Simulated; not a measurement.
Consider the redistribution: `B[SiH2]N[SiH2]F` + `NC[SiH3]` → `B[SiH2]CN` + `F[SiH2]N[SiH3]`.

Program: an electronic-structure code. Geometries: PBE0-D4/def2-TZVP. ΔE: electronic, gas phase. CCSD(T)/CBS adds triple-zeta CCSD(T) − MP2 to the extrapolated MP2 energy (def2 sets, frozen cores). This one scheme is used for every species. Functionals use def2-TZVPP. HSE06 is defined as in plane-wave codes. Each species was taken in one conformer, which may not be the lowest.

CCSD(T)/CBS gives -5.4 kJ/mol.

(1) Another level gave -5.0 kJ/mol. Which?
A. r2SCAN-D4/def2-TZVPP
B. HSE06/def2-TZVPP
C. HF/def2-TZVPP
D. revPBE/def2-TZVPP

(2) What do rigid-rotor, harmonic-oscillator terms from PBE0-D4/def2-TZVP frequencies (298.15 K, 1 bar) make of the CCSD(T)/CBS value? (Estimate.)

Largest T1 diagnostic among the species: 0.012.

Answers

(1) B. HSE06 -5.0, revPBE -11.5, r2SCAN-D4 0.0, HF/def2-TZVPP -24.7 kJ/mol.

(2) The program gave: ΔZPE = -3.5 kJ/mol, ΔH = -6.7 kJ/mol, ΔS = 28 J/(mol·K), ΔG = -14.9 kJ/mol.

Leaving LDA and LC-ωPBE aside and taking each functional with its dispersion term where it has one, the values, not all of them listed here, spread over 8.2 kJ/mol, from B2PLYP to PBE-D4. LDA lies +17.0 kJ/mol from PBE without D4. At CCSD(T), def2-SVP lies +10.1 kJ/mol from the extrapolated value and def2-TZVPP +0.4 kJ/mol.

CCSD(T)/CBS has its own doubt, a few kJ/mol and more with outer-core shells, so smaller differences from it don't rank the levels.

Wall-clock times of runs on species here (10 to 12 atoms): PBE-D4/def2-TZVPP single point (4 runs), 2 to 4 s each on 2 to 4 threads; PBE0-D4/def2-TZVP vibrational analysis (4 runs), 46 s to 3.7 min each on 2 to 4 threads, plus one NVIDIA H100 GPU for one of the runs. They ran on various AMD EPYC and Arm Neoverse processors (where recorded). Some hosts and some GPUs were shared with other jobs. The program was a development build.
